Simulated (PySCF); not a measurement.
The aim was a calculation of Cl2Te (SMILES Cl[Te]Cl), singlet, geometry from GFN2-xTB (core potentials on Te) with PBE0/def2-SVP, IEF-PCM(water) in PySCF.

Here is a job for PySCF.
```python
from pyscf import gto, scf, dft, solvent

mol = gto.M(
    atom='''
Te    0.01895166   -0.01532053    0.61408441
Cl    1.07835709    1.35677843   -0.94009723
Cl   -1.13632687   -1.30991564   -0.93827862
''',
    basis='def2-svp',
    ecp={'Te': 'def2-svp'},
    verbose=3,
)

mf = dft.RKS(mol)
mf.xc = 'pbe0'
mf = mf.PCM()
mf.with_solvent.method = 'IEFPCM-SMD'
mf.with_solvent.eps = 78.3553
mf.kernel()
```

It wrote (shortened):

```
WARN: PCM is an experimental feature. It is still in testing.
Features and APIs may be changed in the future.

Traceback (most recent call last):
  File "input.py", line 19, in <module>
  File "<string>", line 2, in kernel
  File "site-packages/pyscf/scf/hf.py", line 2099, in scf
  File "site-packages/pyscf/scf/hf.py", line 132, in kernel
  File "site-packages/pyscf/solvent/_attach_solvent.py", line 88, in get_veff
  File "site-packages/pyscf/solvent/ddcosmo.py", line 764, in kernel
  File "site-packages/pyscf/solvent/pcm.py", line 470, in _get_vind
  File "site-packages/pyscf/solvent/pcm.py", line 445, in build
RuntimeError: Unknown implicit solvent model: IEFPCM-SMD
```

Question: What went wrong, and how is it mended?

Answer: The model's name is misspelt. The run stops with an error: `RuntimeError: Unknown implicit solvent model: IEFPCM-SMD`. Mend: 'IEF-PCM'.
```diff
 mf = mf.PCM()
-mf.with_solvent.method = 'IEFPCM-SMD'
+mf.with_solvent.method = 'IEF-PCM'
 mf.with_solvent.eps = 78.3553
```
The mended run converges to -1187.86130 Eh.
